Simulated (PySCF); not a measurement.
Symmetry of computed structures. Computed with PBE0/pcSseg-1 in PySCF (dipole) on a GFN2-xTB geometry, gas phase. The symmetry is that of the one conformer found, every atom within 0.08 Å of its image; none is proved a minimum here.

Q: What symmetry has `[CH3:1][P:2]1(=[O:3])[CH2:4][CH2:5][SiH2:6][CH2:7][CH2:8]1` with C1–P2–C4–C5 180°, P2–C4–C5–Si6 -62°, C4–C5–Si6–C7 53°, C5–Si6–C7–C8 -53°?

A: Cs; asymmetric top; symmetry number 1; 2 operations, which sort the 21 atoms into 14 sets; dipole 3.50 D, in the ac plane, which is the mirror; A, B, C = 2366, 1136, 980.6 MHz; heavy atoms equivalent by symmetry: C4/C8, C5/C7.

Q: What symmetry has `[CH3:1][CH2:2][O:3][P:4](=[O:5])([O:6][SiH3:7])[O:8][CH2:9][CH3:10]` with C1–C2–O3–P4 81°, C2–O3–P4–O5 21°, O3–P4–O6–Si7 102°, O3–P4–O8–C9 -97°, P4–O8–C9–C10 74°?

A: C1; asymmetric top; symmetry number 1; this conformer is chiral (no improper operation); dipole 1.23 D; A, B, C = 1344, 782.0, 566.3 MHz.

Q: Point group, rotor type and polarity of `[CH3:1][Si@H:2]1[CH2:3][CH2:4][P@H:5](=[O:6])[CH2:7][CH2:8]1` with C1–Si2–C3–C4 173°, Si2–C3–C4–P5 -58°, C3–C4–P5–O6 -173°, C4–P5–C7–C8 -59°?

A: Cs; asymmetric top; symmetry number 1; 2 operations, which sort the 21 atoms into 14 sets; dipole 4.68 D, in the ac plane, which is the mirror; heavy atoms equivalent by symmetry: C3/C8, C4/C7.

Time and hardware: 3 timed runs behind this (PBE0/pcSseg-1 NMR shielding; inputs of 21 to 23 atoms) needed 39 s to 1.9 min of wall time each, on one thread of Arm Neoverse V1 or Intel Xeon 6975P-C (where recorded). Some hosts were shared with other jobs.
